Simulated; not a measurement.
Reactions of C3H8Si (`C=CC[SiH3]`).

Isolated molecules relaxed with PBE0-D4/def2-TZVP; ΔE leaves out vibrations. CCSD(T)/CBS adds triple-zeta CCSD(T) − MP2 to the extrapolated MP2 energy (def2 sets, frozen cores). This one scheme is used for every species, atoms too. DFT in def2-TZVPP. No spin–orbit coupling; open shells (•) take unrestricted orbitals. Spin–orbit coupling would lower the free atoms: a little for C, Si. One conformer a species, not always the lowest.

| reaction | ωB97X-V (kJ/mol) | PBE0-D4 (kJ/mol) | CCSD/CBS(def2) (kJ/mol) | CCSD(T)/CBS(def2) (kJ/mol) |
| --- | --- | --- | --- | --- |
| `C=CC[SiH3]` + `[OH][AlH2]` → `[AlH2][O]C[SiH3]` + `C=C` | 78 | 84 | 84 | 85 |
| `C=CC[SiH3]` + `CO[SiH2]N` → `C=C[SiH](N)OC` + `C[SiH3]` | -44 | -43 | -44 | -45 |
| `C=CC[SiH3]` + `[CH3][AlH][OH]` → `[CH3][AlH][O]C[SiH3]` + `C=C` | 78 | 83 | 83 | 84 |
| `C=CC[SiH3]` + `NCBCl` → `[SiH3]NCBCl` + `C=CC` | -42 | -36 | -43 | -42 |
| `C=CC[SiH3]` → `C=C[SiH3]` + `[CH2]` (triplet) | 453 | 443 | 430 | 442 |
| `C=CC[SiH3]` + `C#CC` → `C=CCC#CC` + SiH₄ | 18 | 17 | 21 | 22 |
| `C=CC[SiH3]` → `CC[Si]C` | 62 | 54 | 59 | 60 |
| `C=CC[SiH3]` → 3 C• + 8 H• + Si• | 4484 | 4483 | 4423 | 4474 |
| `C=CC[SiH3]` → `CC1C[SiH2]1` | 32 | 25 | 42 | 40 |

Largest T1 diagnostic: 0.013, for `[AlH2][O]C[SiH3]`.

Wall times of runs on species here: PBE0-D4/def2-TZVP vibrational analysis (14 runs), 1.9 s to 3.8 min each. They ran on 2 to 4 threads of various AMD EPYC and Arm Neoverse processors (where recorded). Some shared hosts; development build.
